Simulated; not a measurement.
All-electron atom: neutral gadolinium in [Xe] 4f7 5d1 6s2. All-electron calculation, scalar-relativistic Kohn-Sham, LDA (Slater exchange, Perdew-Wang correlation), spin-polarised, spherical densities, point nucleus; open shells are filled with parallel spins first (spin-orbit coupling, left out, can overturn this in heavy ions). Program: a radial shooting solver on a logarithmic mesh with Libxc functionals.

Local quantities along the radius. ELF = 1/(1 + alpha^2) is the electron localisation function; alpha = (tau - tau_W)/tau_unif compares the Pauli kinetic energy density with that of the uniform gas (summed over spins). tau is taken from the large components.

```
   r/bohr * ELF (the largest magnitude, 0.999, reaches the edge; | marks zero)
  0.00145 |                                                      *
 0.001981 |                                                      *
 0.002706 |                                                      *
 0.003668 |                                                      *
 0.005011 |                                                      *
 0.006845 |                                                      *
 0.009277 |                                                     *
  0.01267 |                                                    *
  0.01731 |                                             *
  0.02347 |                            *
  0.03206 |                 *
   0.0438 |                          *
  0.05936 |                                       *
  0.08109 |                                    *
   0.1108 |                   *
   0.1501 |                         *
   0.2051 |                                        *
   0.2802 |                          *
   0.3798 |              *
   0.5188 |                                      *
   0.7088 |                                 *
   0.9606 |                 *
    1.312 |                             *
    1.793 |                              *
     2.43 |           *
    3.319 |              *
    4.535 |                                     *
    6.146 |                                    *
    8.396 |         *
    11.47 *
```

On this mesh the ELF has minima near r = 0.032, 0.13, 0.33, 0.96, 2.9 bohr, which separate the shells, and maxima near 0.070 (0.74), 0.21 (0.74), 0.60 (0.72), 1.5 (0.62), 5.3 (0.74).

The calculation behind this took 0.39 s of wall time on one thread (processor not recorded).
